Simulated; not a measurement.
Bh IV, 104 electrons, occupied as [Rn] 5f14 6d3.5 7s0.5 (fractional occupations, a model configuration).

All-electron calculation, scalar-relativistic Kohn-Sham, r2SCAN, spin-unpolarised, spherical densities, finite nucleus; meta-GGA in the generalised Kohn-Sham scheme; Fermi nuclear charge, rms radius 5.97 fm (estimated from 0.836 A^(1/3) + 0.57 fm). Program: a radial shooting solver on a logarithmic mesh with Libxc functionals.

Energy parts (hartree):
| part | energy |
|---|---|
| total | -41483.0112 |
| kinetic | 52913.2307 |
| electron-nucleus | -108660.8436 |
| Hartree | 14888.6266 |
| exchange-correlation | -624.0250 |

Orbitals (lengths in bohr, moments of r in powers of bohr; <r^-3> diverges for s and p1/2; r(90%) holds 90 % of the orbital's charge):
orbital  occ.  eigenvalue (hartree)  <r^-3>      <r>       <r^4>  r(90%)
1s          2             -6249.859       -  0.01069   8.311e-08  0.0202
2s          2             -1246.695       -  0.04482  0.00001044  0.0707
2p          6             -966.3378   93310  0.04411  0.00001161  0.0725
3s          2             -331.0860       -   0.1164   0.0003685   0.172
3p          6             -255.5459   24110   0.1246   0.0005120   0.187
3d         10             -204.9519    2256   0.1146   0.0004085   0.177
4s          2             -93.02042       -   0.2488    0.006953   0.355
4p          6             -68.47256    6859   0.2754     0.01072   0.397
4d         10             -49.10556   601.7   0.2845     0.01310   0.419
4f         14             -30.46549   140.3   0.2720     0.01242   0.415
5s          2             -23.67813       -   0.4983      0.1069   0.701
5p          6             -15.69281    1853   0.5705      0.1881   0.808
5d         10              -8.80271   141.3   0.6493      0.3382   0.938
6s          2              -4.74528       -    1.054       2.179    1.49
6p          6              -2.73539   327.4    1.317       5.510    1.89
5f         14              -2.45879   21.65   0.8270       1.166    1.27
6d        3.5              -1.15808   14.29    1.876       25.46    2.78
7s        0.5              -1.14797       -    2.463       64.31    3.49

The highest occupied level is 7s at -31.238 eV. The electron density at the nucleus is 2.566e+07 e/bohr^3 (large components only). Summed over all electrons, <r^2> = 53.44 bohr^2, which gives a Langevin (diamagnetic) susceptibility term of -42.3 x 10^-6 cm^3/mol.

Run time: the run behind this took 0.13 s of wall time on one thread (processor not recorded).
